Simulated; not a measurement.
`COC=S` and `[AlH2][O]C=S` differ in one atom or group.

PBE0-D4/def2-TZVP geometries, multiplicity 1. Each molecule was computed in one conformer, which needn't be the lowest.

| property | `COC=S` |
| --- | --- |
| HOMO energy (PBE/def2-TZVPP) / eV | -5.38 |
| HOMO energy (ωB97M-V/def2-TZVPP) / eV | -8.81 |
| size of the dipole moment (PBE/def2-TZVPP) / D | 3.98 |
| size of the dipole moment (B3LYP/def2-TZVPP) / D | 4.06 |
| LUMO energy (PBE/def2-TZVPP) / eV | -2.48 |
| HOMO–LUMO gap (B3LYP/def2-TZVPP) / eV | 4.57 |

Question: Give the same properties after the change, and the shifts. (An estimate is asked.)

Answer: The calculation gave: 
```
                                        property  `[AlH2][O]C=S`  shift
               HOMO energy (PBE/def2-TZVPP) / eV           -5.34   0.04
           HOMO energy (ωB97M-V/def2-TZVPP) / eV           -8.73   0.08
  size of the dipole moment (PBE/def2-TZVPP) / D            3.55  -0.43
size of the dipole moment (B3LYP/def2-TZVPP) / D            3.68  -0.38
               LUMO energy (PBE/def2-TZVPP) / eV           -2.86  -0.38
           HOMO–LUMO gap (B3LYP/def2-TZVPP) / eV            4.04  -0.53
```

With PBE0 the HOMO rises by 0.08 eV and the LUMO falls by 0.46 eV, so the gap narrows by about 0.54 eV. PBE moves the HOMO by 0.04 eV and ωB97M-V by 0.08 eV. The zero-point energy changes by -64.8 kJ/mol with -3 modes. Dipoles are sizes alone; their direction can turn.

B3LYP here is the variant with VWN-RPA as its local correlation; programs differ in this.

Positive LUMOs are unbound, so they and the gaps depend on the basis.

Wall times of runs on species here (7 to 8 atoms): PBE0-D4/def2-TZVPP single point (2 runs), 1.1 to 2.1 s each; B97M-V/def2-TZVPP single point (2 runs), 2.8 to 4.9 s each; wB97M-V/def2-TZVPP single point (2 runs), 3.5 to 6.5 s each; PBE0-D4/def2-TZVP relaxation (2 runs), 11 to 42 s each; PBE0-D4/def2-TZVP vibrational analysis (2 runs), 33 to 75 s each. They ran on 2 threads of AMD EPYC 9R45 or Intel Xeon Platinum 8488C. The hosts were shared, so the times are rough. The program was a development build.
